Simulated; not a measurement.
Problem. The francium ion Fr3+ is in [Hg] 6p4. All-electron calculation, scalar-relativistic Kohn-Sham, LDA (Slater exchange, Perdew-Wang correlation), spin-polarised, spherical densities, finite nucleus; Fermi nuclear charge, rms radius of each element as measured or else 0.836 A^(1/3) + 0.57 fm. Program: a radial shooting solver on a logarithmic mesh with Libxc functionals. Open shells are filled with parallel spins first. One electron is removed from 5d, 6s, 6p, 5p in turn, with full relaxation. Which removal costs least, and what does each cost?

Solution. 6p 41.298 eV; 6s 60.153 eV; 5d 93.933 eV; 5p 181.17 eV. The 6p electron leaves first.

Cost: 5 timed runs behind this needed 0.4 to 0.41 s of wall time each (median 0.41 s), on one thread (processor not recorded).
